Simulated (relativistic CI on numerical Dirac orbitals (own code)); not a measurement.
## Slater and spin-orbit integrals, Bk XCVI

These numbers are calculated, not measured: Dirac-Coulomb-Breit CI, orbitals from a KLI potential per configuration, model QED (radiative potential, 1s self-energy scaled to tabulated hydrogen-like ionisation energies), unscaled Slater integrals (own radial code, finite nucleus).

Slater integrals F^k, G^k are unscaled and averaged over j, outside the closed core (none); ζ comes from projecting the Hamiltonian with its Breit term on Σ l·s of the shell.

- 1s2s: G^0(1s,2s) = 847260 cm⁻¹; <r>(1s) = 0.01249, <r^2>(1s) = 0.0002205, <r>(2s) = 0.04964, <r^2>(2s) = 0.002982 (bohr units).
- 1s2p: G^1(1s,2p) = 978730, ζ(2p) = 3.0512e+07 cm⁻¹; <r>(1s) = 0.01249, <r^2>(1s) = 0.0002205, <r>(2p) = 0.04602, <r^2>(2p) = 0.002624 (bohr units).
- 1s3s: G^0(1s,3s) = 215570 cm⁻¹; <r>(1s) = 0.01248, <r^2>(1s) = 0.0002202, <r>(3s) = 0.1185, <r^2>(3s) = 0.0162 (bohr units).

Averages of the first 10 configurations, taken without configuration mixing, which lowers the lowest level and can move excited configurations by several eV; other configurations of the list can lie among them:

| Configuration | Parity | States | Average energy above the lowest level (eV) |
| --- | --- | --- | --- |
| 1s² | even | 1 | 2 |
| 1s2s | even | 4 | 108751 |
| 1s2p | odd | 12 | 112641 |
| 1s3s | even | 4 | 130644 |
| 1s3p | odd | 12 | 131800 |
| 1s3d | even | 20 | 132617 |
| 1s4s | even | 4 | 138036 |
| 1s4p | odd | 12 | 138516 |
| 1s4d | even | 20 | 138859 |
| 1s4f | odd | 28 | 138977 |

A run of the calculation behind this took 1.4 s of wall time on one thread (processor not recorded).
